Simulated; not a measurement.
def2 core potentials replace the inner electrons of In.

Species: In11N11H28 rod of 4 cages (charge 0, multiplicity 1).

Level of theory: PBE-D3(BJ)/def2-SVP run with an electronic-structure code. No frequencies were computed at this level.

Input:
```yaml
crystal:
  periodic: [false, false, false]
  atoms:
    - { symbol: In, position_ang: [0.616101, -1.9466, -0.710201] }
    - { symbol: N, position_ang: [-0.543236, -2.974977, 0.725094] }
    - { symbol: N, position_ang: [-0.514725, -0.514716, -1.651582] }
    - { symbol: N, position_ang: [1.900377, -0.630267, 0.643621] }
    - { symbol: In, position_ang: [-1.792484, -4.315218, -0.56305] }
    - { symbol: In, position_ang: [-1.744087, -1.744064, -3.043134] }
    - { symbol: In, position_ang: [-2.022534, -2.022516, 1.86433] }
    - { symbol: In, position_ang: [-1.946595, 0.616122, -0.710197] }
    - { symbol: In, position_ang: [0.566832, 0.566832, -3.105125] }
    - { symbol: In, position_ang: [0.515586, 0.515578, 1.657592] }
    - { symbol: In, position_ang: [3.030948, 0.421449, -0.795841] }
    - { symbol: N, position_ang: [-2.947488, -2.947455, -1.731581] }
    - { symbol: N, position_ang: [-2.974982, -0.543206, 0.725098] }
    - { symbol: N, position_ang: [-0.614085, -0.614084, 3.068373] }
    - { symbol: N, position_ang: [-0.630246, 1.900382, 0.643625] }
    - { symbol: N, position_ang: [1.860518, 1.860502, -1.743082] }
    - { symbol: In, position_ang: [-4.315237, -1.792438, -0.563045] }
    - { symbol: In, position_ang: [0.42148, 3.030945, -0.795837] }
    - { symbol: N, position_ang: [1.78644, 1.786416, 3.052409] }
    - { symbol: N, position_ang: [4.206192, 1.786283, 0.645064] }
    - { symbol: In, position_ang: [3.0906, 3.090565, 1.931303] }
    - { symbol: N, position_ang: [1.786328, 4.206172, 0.645068] }
    - { symbol: H, position_ang: [1.747107, -2.833775, -1.60358] }
    - { symbol: H, position_ang: [0.023375, -3.598724, 1.305096] }
    - { symbol: H, position_ang: [2.464333, -1.20364, 1.272967] }
    - { symbol: H, position_ang: [-0.62824, -5.080381, -1.544224] }
    - { symbol: H, position_ang: [-2.794596, -5.075099, 0.595159] }
    - { symbol: H, position_ang: [-0.593171, -2.746301, -3.822607] }
    - { symbol: H, position_ang: [-2.746314, -0.593135, -3.822603] }
    - { symbol: H, position_ang: [-2.872629, -2.872604, 3.030396] }
    - { symbol: H, position_ang: [-2.83376, 1.74714, -1.603572] }
    - { symbol: H, position_ang: [1.762121, -0.412312, -3.833541] }
    - { symbol: H, position_ang: [-0.4123, 1.762132, -3.833537] }
    - { symbol: H, position_ang: [4.146172, -0.484254, -1.653218] }
    - { symbol: H, position_ang: [-3.524152, -3.524111, -2.350981] }
    - { symbol: H, position_ang: [-3.598722, 0.02341, 1.305102] }
    - { symbol: H, position_ang: [-1.182914, -0.026218, 3.675979] }
    - { symbol: H, position_ang: [-0.026224, -1.18292, 3.675977] }
    - { symbol: H, position_ang: [-1.203612, 2.464343, 1.272974] }
    - { symbol: H, position_ang: [2.422018, 2.421997, -2.384466] }
    - { symbol: H, position_ang: [-5.08039, -0.628184, -1.544216] }
    - { symbol: H, position_ang: [-5.075127, -2.794544, 0.595163] }
    - { symbol: H, position_ang: [-0.484214, 4.14618, -1.65321] }
    - { symbol: H, position_ang: [1.180457, 2.331272, 3.666566] }
    - { symbol: H, position_ang: [2.331291, 1.180426, 3.666564] }
    - { symbol: H, position_ang: [4.841681, 1.199289, 1.187106] }
    - { symbol: H, position_ang: [4.807321, 2.3537, 0.046324] }
    - { symbol: H, position_ang: [4.041893, 4.041845, 2.93264] }
    - { symbol: H, position_ang: [1.199342, 4.841667, 1.187113] }
    - { symbol: H, position_ang: [2.353751, 4.807297, 0.046329] }
basis:
  gaussian: { orbitals: def2-svp }
hamiltonian:
  xc: pbe
  dispersion: d3bj
relax:
  max_steps: 150
  f_tol: 0.02
scf:
  lower_state_search: "off"
```

Output:

```
Functional definition: PBE
these checks for a lower state are left out or cut short: stability, starts, cluster_reference, orbital_swaps, neighbouring_geometries, increment
6992 factors; their error is unknown
mean field evaluation 1: about -73635.2232 eV, gradient 2.2e2 eV
mean field evaluation 2: about -73060.2620 eV, gradient 4.6e2 eV
mean field evaluation 4: about -73724.8072 eV, gradient 5.2e1 eV
mean field evaluation 8: about -73731.4146 eV, gradient 3.3e0 eV
mean field evaluation 16: about -73731.2772 eV, gradient 5.8e-2 eV
mean field evaluation 32: about -73731.2772 eV, gradient 5.8e-6 eV
mean field -73731.27718665 eV, -2709.5744597547 hartree, gradient 5.8e-6 eV, S^2 0.000000; 0 other end points of the search recorded, 0 dependent functions left out
reference -73731.27731624 eV, -2709.5744645172 hartree; 168, 168 occupied and 412, 412 virtual orbitals, 6992 factors
relax step   1: F+E_penalty+E_count = -73734.10854339 eV  Δ(F+E_penalty+E_count) = +0.000e0 eV  max|allowed force component| = 1.067e0 eV/Å  Δτ_max = 0.0000 Å  (29 SCF iters, accepted)
these checks for a lower state are left out or cut short: stability, starts, cluster_reference, orbital_swaps, neighbouring_geometries, increment
6992 factors; their error is unknown
mean field -73732.53213895 eV, -2709.6205784011 hartree, gradient 1.1e-6 eV, S^2 0.000000; 0 other end points of the search recorded, 0 dependent functions left out
reference -73732.53226982 eV, -2709.6205832105 hartree; 168, 168 occupied and 412, 412 virtual orbitals, 6992 factors
relax step   2: F+E_penalty+E_count = -73735.24093530 eV  Δ(F+E_penalty+E_count) = -1.132e0 eV  max|allowed force component| = 4.424e-1 eV/Å  Δτ_max = 0.1946 Å  (30 SCF iters, accepted)
these checks for a lower state are left out or cut short: stability, starts, cluster_reference, orbital_swaps, neighbouring_geometries, increment
6992 factors; their error is unknown
mean field -73732.80660918 eV, -2709.6306649960 hartree, gradient 1.1e-6 eV, S^2 0.000000; 0 other end points of the search recorded, 0 dependent functions left out
reference -73732.80674403 eV, -2709.6306699517 hartree; 168, 168 occupied and 412, 412 virtual orbitals, 6992 factors
relax step   3: F+E_penalty+E_count = -73735.45799681 eV  Δ(F+E_penalty+E_count) = -2.171e-1 eV  max|allowed force component| = 2.695e-1 eV/Å  Δτ_max = 0.1924 Å  (24 SCF iters, accepted)
these checks for a lower state are left out or cut short: stability, starts, cluster_reference, orbital_swaps, neighbouring_geometries, increment
6992 factors; their error is unknown
mean field -73732.76646944 eV, -2709.6291898878 hartree, gradient 1.8e-6 eV, S^2 0.000000; 0 other end points of the search recorded, 0 dependent functions left out
reference -73732.76660408 eV, -2709.6291948357 hartree; 168, 168 occupied and 412, 412 virtual orbitals, 6992 factors
relax step   4: F+E_penalty+E_count = -73735.40884668 eV  Δ(F+E_penalty+E_count) = +4.915e-2 eV  max|allowed force component| = 3.412e-1 eV/Å  Δτ_max = 0.1654 Å  (22 SCF iters, rejected (line search))
these checks for a lower state are left out or cut short: stability, starts, cluster_reference, orbital_swaps, neighbouring_geometries, increment
6992 factors; their error is unknown
mean field evaluation 64: about -73732.8638 eV, gradient 1.8e-6 eV
mean field -73732.86384788 eV, -2709.6327684795 hartree, gradient 1.8e-6 eV, S^2 0.000000; 0 other end points of the search recorded, 0 dependent functions left out
reference -73732.86398291 eV, -2709.6327734419 hartree; 168, 168 occupied and 412, 412 virtual orbitals, 6992 factors
relax step   5: F+E_penalty+E_count = -73735.50925873 eV  Δ(F+E_penalty+E_count) = -5.126e-2 eV  max|allowed force component| = 8.544e-2 eV/Å  Δτ_max = 0.0827 Å  (23 SCF iters, accepted)
these checks for a lower state are left out or cut short: stability, starts, cluster_reference, orbital_swaps, neighbouring_geometries, increment
6992 factors; their error is unknown
mean field -73732.88690387 eV, -2709.6336157716 hartree, gradient 1.9e-6 eV, S^2 0.000000; 0 other end points of the search recorded, 0 dependent functions left out
reference -73732.88703926 eV, -2709.6336207471 hartree; 168, 168 occupied and 412, 412 virtual orbitals, 6992 factors
relax step   6: F+E_penalty+E_count = -73735.52407732 eV  Δ(F+E_penalty+E_count) = -1.482e-2 eV  max|allowed force component| = 6.706e-2 eV/Å  Δτ_max = 0.1000 Å  (23 SCF iters, accepted)
these checks for a lower state are left out or cut short: stability, starts, cluster_reference, orbital_swaps, neighbouring_geometries, increment
6992 factors; their error is unknown
mean field -73732.89688114 eV, -2709.6339824292 hartree, gradient 1.1e-6 eV, S^2 0.000000; 0 other end points of the search recorded, 0 dependent functions left out
reference -73732.89701670 eV, -2709.6339874111 hartree; 168, 168 occupied and 412, 412 virtual orbitals, 6992 factors
relax step   7: F+E_penalty+E_count = -73735.53001750 eV  Δ(F+E_penalty+E_count) = -5.940e-3 eV  max|allowed force component| = 3.362e-2 eV/Å  Δτ_max = 0.0417 Å  (25 SCF iters, accepted)
these checks for a lower state are left out or cut short: stability, starts, cluster_reference, orbital_swaps, neighbouring_geometries, increment
6992 factors; their error is unknown
mean field -73732.89697891 eV, -2709.6339860224 hartree, gradient 1.1e-6 eV, S^2 0.000000; 0 other end points of the search recorded, 0 dependent functions left out
reference -73732.89711445 eV, -2709.6339910033 hartree; 168, 168 occupied and 412, 412 virtual orbitals, 6992 factors
relax step   8: F+E_penalty+E_count = -73735.53089993 eV  Δ(F+E_penalty+E_count) = -8.824e-4 eV  max|allowed force component| = 9.108e-3 eV/Å  Δτ_max = 0.0116 Å  (26 SCF iters, accepted)
Total energy: -73735.53103546 eV, -2709.7307858153 hartree
Atom 0 at     0.600161    -2.008254    -0.793531 Å, force     0.000378     0.001087    -0.003121 eV/Å
Atom 1 at    -0.671349    -3.050533     0.637652 Å, force     0.004354     0.005284    -0.000950 eV/Å
Atom 2 at    -0.626375    -0.626363    -1.866643 Å, force     0.004344     0.004344     0.004688 eV/Å
Atom 3 at     1.884763    -0.579975     0.550340 Å, force     0.003261     0.002131     0.001387 eV/Å
Atom 4 at    -1.921468    -4.558125    -0.577673 Å, force     0.002385    -0.002741     0.005779 eV/Å
Atom 5 at    -1.924648    -1.924623    -3.235474 Å, force    -0.001522    -0.001522    -0.004650 eV/Å
Atom 6 at    -2.041532    -2.041514     1.940045 Å, force    -0.002333    -0.002332     0.000700 eV/Å
Atom 7 at    -2.008249     0.600183    -0.793526 Å, force     0.001087     0.000378    -0.003121 eV/Å
Atom 8 at     0.572201     0.572202    -3.256551 Å, force     0.000902     0.000902    -0.002329 eV/Å
Atom 9 at     0.598741     0.598731     1.743994 Å, force    -0.006927    -0.006927    -0.009108 eV/Å
Atom 10 at     3.205013     0.531385    -0.761225 Å, force    -0.002145    -0.000685    -0.000359 eV/Å
Atom 11 at    -3.086466    -3.086432    -1.733959 Å, force     0.001348     0.001348    -0.008078 eV/Å
Atom 12 at    -3.050540    -0.671318     0.637656 Å, force     0.005284     0.004354    -0.000950 eV/Å
Atom 13 at    -0.592503    -0.592502     3.106713 Å, force    -0.002970    -0.002970     0.007154 eV/Å
Atom 14 at    -0.579955     1.884768     0.550344 Å, force     0.002131     0.003261     0.001387 eV/Å
Atom 15 at     1.866607     1.866591    -1.763878 Å, force     0.000988     0.000988     0.002587 eV/Å
Atom 16 at    -4.558146    -1.921420    -0.577668 Å, force    -0.002741     0.002385     0.005779 eV/Å
Atom 17 at     0.531418     3.205009    -0.761221 Å, force    -0.000685    -0.002145    -0.000359 eV/Å
Atom 18 at     1.888933     1.888907     3.108473 Å, force     0.003320     0.003320     0.007725 eV/Å
Atom 19 at     4.325649     1.921859     0.743033 Å, force     0.004168    -0.002363    -0.000227 eV/Å
Atom 20 at     3.284499     3.284461     2.098506 Å, force    -0.005504    -0.005504     0.007894 eV/Å
Atom 21 at     1.921906     4.325627     0.743037 Å, force    -0.002363     0.004168    -0.000227 eV/Å
Atom 22 at     1.865815    -2.965983    -1.506901 Å, force     0.001167    -0.000864     0.000203 eV/Å
Atom 23 at    -0.070937    -3.675048     1.202326 Å, force     0.001553     0.000717    -0.000516 eV/Å
Atom 24 at     2.446689    -1.221205     1.134607 Å, force     0.000302    -0.001067    -0.000611 eV/Å
Atom 25 at    -0.746602    -5.368223    -1.591485 Å, force    -0.003164    -0.001945     0.000423 eV/Å
Atom 26 at    -2.926476    -5.308580     0.651079 Å, force    -0.001457     0.001257     0.001696 eV/Å
Atom 27 at    -0.787980    -3.005066    -4.019285 Å, force     0.000340    -0.001985    -0.000325 eV/Å
Atom 28 at    -3.005082    -0.787941    -4.019281 Å, force    -0.001985     0.000340    -0.000325 eV/Å
Atom 29 at    -2.812462    -2.812438     3.291617 Å, force    -0.001622    -0.001622     0.002873 eV/Å
Atom 30 at    -2.965967     1.865849    -1.506892 Å, force    -0.000864     0.001167     0.000203 eV/Å
Atom 31 at     1.852288    -0.381010    -3.972834 Å, force    -0.000682    -0.000488     0.000254 eV/Å
Atom 32 at    -0.380997     1.852300    -3.972830 Å, force    -0.000488    -0.000682     0.000254 eV/Å
Atom 33 at     4.536853    -0.256055    -1.539033 Å, force     0.005684    -0.001984    -0.000287 eV/Å
Atom 34 at    -3.681307    -3.681264    -2.340444 Å, force    -0.000346    -0.000346    -0.000137 eV/Å
Atom 35 at    -3.675047    -0.070902     1.202332 Å, force     0.000717     0.001553    -0.000516 eV/Å
Atom 36 at    -1.172349    -0.013437     3.732360 Å, force     0.000064     0.001171    -0.002261 eV/Å
Atom 37 at    -0.013444    -1.172354     3.732359 Å, force     0.001171     0.000064    -0.002261 eV/Å
Atom 38 at    -1.221176     2.446700     1.134614 Å, force    -0.001067     0.000302    -0.000611 eV/Å
Atom 39 at     2.419461     2.419440    -2.441007 Å, force    -0.002488    -0.002488    -0.003632 eV/Å
Atom 40 at    -5.368234    -0.746543    -1.591476 Å, force    -0.001945    -0.003164     0.000423 eV/Å
Atom 41 at    -5.308609    -2.926422     0.651083 Å, force     0.001257    -0.001457     0.001696 eV/Å
Atom 42 at    -0.256011     4.536858    -1.539025 Å, force    -0.001984     0.005684    -0.000287 eV/Å
Atom 43 at     1.273716     2.424661     3.740788 Å, force    -0.001173     0.001816    -0.005372 eV/Å
Atom 44 at     2.424682     1.273683     3.740785 Å, force     0.001816    -0.001173    -0.005372 eV/Å
Atom 45 at     4.954382     1.311460     1.289256 Å, force    -0.001209     0.001369    -0.000357 eV/Å
Atom 46 at     4.975911     2.472664     0.159451 Å, force    -0.001653     0.000366     0.001095 eV/Å
Atom 47 at     4.240191     4.240141     3.191276 Å, force    -0.000441    -0.000441     0.001410 eV/Å
Atom 48 at     1.311515     4.954368     1.289263 Å, force     0.001369    -0.001209    -0.000357 eV/Å
Atom 49 at     2.472717     4.975885     0.159455 Å, force     0.000366    -0.001653     0.001095 eV/Å
Dipole moment:     2.586858     2.586826     2.875986 e Å
Checks for a lower state left out: stability, starts, cluster_reference, orbital_swaps, neighbouring_geometries, increment
```

Cost: about 10 core-minutes (a rough figure).
